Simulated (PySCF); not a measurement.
# Orbital energies and ionisation energy

Species: C4H9NP2.
Atom-mapped SMILES: `[CH3:1][P:2]([CH2:3][PH2:4])[CH2:5][C:6]#[N:7]` (hydrogens: H8, H9, H10 on C1; H11, H12 on C3; H13, H14 on P4; H15, H16 on C5)

Geometry (PBE0-D3(BJ)/def2-SVP, Å), atoms numbered from 1 in this order:
```xyz
16
C4H9NP2 angstrom
C     -0.3393    1.5515    1.1942
P     -0.4853   -0.2346    0.7537
C      1.0308   -0.4404   -0.2981
P      2.5792   -0.4258    0.7500
C     -1.7451   -0.0478   -0.6319
C     -1.9097   -1.2776   -1.3813
N     -2.0015   -2.2683   -1.9738
H     -0.1879    2.1999    0.3160
H      0.5159    1.6762    1.8755
H     -1.2456    1.8720    1.7296
H      1.1104    0.3859   -1.0266
H      0.9266   -1.3830   -0.8579
H      2.4228   -1.7290    1.3126
H      3.4787   -0.8711   -0.2669
H     -2.7091    0.2314   -0.1761
H     -1.4504    0.7623   -1.3207
```

Level: B3LYP/def2-SVPD (PySCF). Frontier orbitals with their largest atomic shares (Löwdin; up to four atoms above 4 %):

```csv
orbital,ε (eV),main atoms
HOMO−3,-9.26,"N7 45 %, C6 34 %, C5 8 %"
HOMO−2,-8.84,"N7 30 %, C6 20 %, C5 14 %, P2 11 %"
HOMO−1,-7.36,"P4 62 %, C3 13 %, H13 8 %, H14 8 %"
HOMO,-7.05,?
LUMO,-0.41,"P4 19 %, P2 18 %, H14 9 %, C3 8 %"
LUMO+1,-0.11,"P4 19 %, P2 13 %, C6 11 %, C5 10 %"
LUMO+2,0.12,"P2 19 %, C1 13 %, C5 10 %, H15 10 %"
```

What vertical ionisation energy does ΔSCF give, and how far is −ε(HOMO) from it?

ΔSCF: 9.05 eV (873 kJ/mol; threshold wavelength 137 nm); ⟨S²⟩ of the doublet left behind is 0.753, against 0.75 for a pure doublet. −ε(HOMO) is 7.05 eV, 2.00 eV below it. In exact Kohn–Sham theory the two would be equal; B3LYP (global hybrid, 20 % exact exchange) falls short of its own ΔSCF value by 22 %. Holes in the HOMO−1 and HOMO−2 were tried too where these lie within 1.2 eV of the HOMO; the lowest converged state counts.

On which atoms does the HOMO lie?

P2 (phosphine phosphorus) 58 %, C3 (sp3 carbon bound to phosphorus) 10 %, C1 (sp3 carbon bound to phosphorus) 9 %, C5 (sp3 carbon bound to phosphorus) 9 %, so more than half of it is on one atom. The HOMO−1 lies 0.31 eV lower.

What total energies stand behind the ΔSCF value?

E(N) = -894.96029 Eh and E(N − 1) = -894.62781 Eh at the same geometry, 0.33248 Eh apart.

How many of the 10 lowest singlet excitations (vertical TDDFT, same level) lie below the ionisation energy?

All 10; they run from 5.80 to 6.92 eV.

Geometry: PBE0-D3(BJ)/def2-SVP, one conformer, isolated molecule.

Time and hardware: the TDDFT B3LYP/def2-SVPD run behind this (16 atoms in its input) took 2.5 min of wall time on one thread of Arm Neoverse V1, with a peak memory of 0.99 GiB. The host was shared, so the time is rough.
